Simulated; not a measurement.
Values are calculated unless marked as measured or tabulated.
All-electron atom: Br XX in [He] 2s2 2p4 3s2 3p4 4p2 (not the ground configuration).

Code: a radial shooting solver on a logarithmic mesh with Libxc functionals. Model: Dirac Kohn-Sham, OLYP, spin-unpolarised, spherical densities, finite nucleus; open shells are shared between the two j in proportion to 2j + 1; Fermi nuclear charge, rms radius 4.1629 fm.

Energy parts (Ry):
part                       energy
total                 -4513.08926
kinetic                4643.38173
electron-nucleus      -9907.02713
Hartree                 871.67547
exchange-correlation   -121.11932

Orbitals (lengths in bohr, moments of r in powers of bohr; r(max) is where P^2 peaks):
| orbital | occ. | eigenvalue (Ry) | r(max) |
|---|---|---|---|
| 1s1/2 | 2 | -1055.086 | 0.02791 |
| 2s1/2 | 2 | -195.1242 | 0.1567 |
| 2p1/2 | 1.33333 | -184.4125 | 0.1227 |
| 2p3/2 | 2.66667 | -180.6649 | 0.1257 |
| 3s1/2 | 2 | -67.60204 | 0.4324 |
| 3p1/2 | 1.33333 | -63.72765 | 0.4124 |
| 3p3/2 | 2.66667 | -62.88857 | 0.4182 |
| 3d3/2 | 0 | -57.04789 | 0.3346 |
| 3d5/2 | 0 | -56.85364 | 0.3362 |
| 4s1/2 | 0 | -32.73422 | 0.9010 |
| 4p1/2 | 0.666667 | -31.13595 | 0.8986 |
| 4p3/2 | 1.33333 | -30.85594 | 0.9074 |

The highest occupied level is 4p3/2 at -419.82 eV. The configuration is held as typed, so some empty levels lie below it. The electron density at the nucleus is 4.491e+04 e/bohr^3. The density falls to 0.001 e/bohr^3 at r = 1.85 bohr.

Time and hardware: the run behind this needed 0.07 s on one thread (processor not recorded).
